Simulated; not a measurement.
The numbers below are computed, except where a source is named.
Ra III, 86 electrons, occupied as [Rn] (the NIST ground configuration).

Level of theory: scalar-relativistic Kohn-Sham, PBEsol, spin-polarised, spherical densities, point nucleus (a radial shooting solver on a logarithmic mesh with Libxc functionals).

Energy parts (eV):
total: -679398.50
kinetic: 786039.37
electron-nucleus: -1708494.66
Hartree: 254749.71
exchange-correlation: -11692.93

Orbitals (lengths in bohr, moments of r in powers of bohr):
orbital  occ.  eigenvalue (eV)   <1/r>
1s          2        -104222.3   113.8
2s          2        -19164.04   26.77
2p          6        -16143.22   22.83
3s          2        -4762.912   9.892
3p          6        -3914.754   8.771
3d         10        -3130.006   8.180
4s          2        -1177.550   4.297
4p          6        -900.1591   3.815
4d         10        -604.5674   3.443
4f         14        -285.0043   3.086
5s          2        -254.8795   1.894
5p          6        -171.9907   1.635
5d         10         -81.5868   1.322
6s          2         -47.3273  0.7821
6p          6         -28.7002  0.6218

The highest occupied level is 6p at -28.700 eV. For comparison, the ionisation energy in NIST's Atomic Spectra Database is 31 eV (theoretical). In exact Kohn-Sham theory the highest level is minus the ionisation energy, but local and semilocal functionals leave it too shallow, through self-interaction and a potential that decays too fast; potentials with the right tail come closer. The density falls to 0.001 e/bohr^3 at r = 3.91 bohr.

Beside tabulated values, note that scalar-relativistic runs lack spin-orbit coupling.

The run behind this took 0.49 s on one thread (processor not recorded).
